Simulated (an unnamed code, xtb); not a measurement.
Species: BeH₂ (charge 0, singlet). SMILES: [BeH2]

Atoms: Be1, H2, H3. Bonds: Be1-H2, Be1-H3.

Optimised bond lengths (Å) and angles (degrees) at several levels: GFN1-xTB with xtb; GFN2-xTB with xtb; HF/def2-TZVP with the unnamed code; SVWN5/def2-TZVP with the unnamed code; B3LYP-D3(BJ)/def2-TZVP with the unnamed code; PBE0/def2-TZVP with the unnamed code; MP2/def2-TZVP with the unnamed code.

```
coordinate  GFN1-xTB  GFN2-xTB  HF/def2-TZVP  SVWN5/def2-TZVP  B3LYP-D3(BJ)/def2-TZVP  PBE0/def2-TZVP  MP2/def2-TZVP
----------  --------  --------  ------------  ---------------  ----------------------  --------------  -------------
Be1-H2         1.278     1.279         1.335            1.349                   1.330           1.339          1.333
H2-Be1-H3      180.0     180.0         180.0            180.0                   180.0           180.0          180.0
```
